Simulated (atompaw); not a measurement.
## Pseudopotential generation for Am: PAW (atompaw), LDA (PW92), scalar-relativistic.

* Element: Am
* Generator: atompaw 4.2.0.5
* Type: PAW
* Functional: LDA (PW92)
* Relativity: scalar-relativistic
* Frozen core: [Xe] 4f14 5d10
* Valence charge: 17
* Reference configuration: 5f6 6s2 6p6 6d0 7s0 7p0 (charge +3)
* Partial waves: 6s (bound): rc 2.25 bohr; 7s (bound, empty): rc 1.90 bohr; 6p (bound): rc 2.70 bohr; 7p (bound, empty): rc 2.90 bohr; 6d (bound, empty): rc 2.85 bohr; 6d channel at -1.15 Ry: rc 2.85 bohr; 5f (bound): rc 2.90 bohr; 5f channel at -1.2 Ry: rc 1.60 bohr
* Local potential: ultrasoft scheme with l = 4 at 1 Ry, radius 2.45 bohr
* Core correction: smooth core density matched at 2.35 bohr
* Augmentation charge: besselshape compensation charge, radius 2.85 bohr; PAW radius 2.90 bohr; waves and projectors: custom rrkj vanderbiltortho

All-electron outer shells of the reference configuration (LDA (PW92), scalar-relativistic, ld1.x):

```
shell  level (eV)  outermost node (bohr)  outermost maximum (bohr)
   5p     -261.19                   0.39                      0.67
   5d     -139.47                   0.41                      0.75
   6s      -78.10                   0.73                      1.26
   6p      -48.98                   0.83                      1.50
   5f      -29.80                   0.41                      0.95
   6d      -23.18                   1.00                      2.08
   7s      -23.05                   1.61                      2.88
   7p      -16.34                   1.98                      3.56
```

Results:

- Cutoffs needed: 15 Ry and 25 Ry (the cutoffs (Ry, on a coarse ladder) from which the occupation-weighted sum of valence levels, in a spherical-Bessel basis at the reference potential, stays within 10 and 1 mRy of its value at 400 Ry)
- Ghost test: no extra level below or beside the all-electron valence levels (s, p, d, f tested) (spherical-Bessel basis up to 400 Ry, 20 bohr box)
- Lowest eigenvalue of the overlap operator: 0.29 (s channel)
- Overlap eigenvalues printed by atompaw (projector basis): 0.0889, 0.202, 0.73, 3.91, 5.46, 89, 107, 173
- Share of each valence orbital outside the PAW sphere: 6s 0 %, 7s 57 %, 6p 3 %, 7p 82 %, 6d 25 %, 5f 1 %

Generation and tests took about 13 s on one core of a shared server CPU.
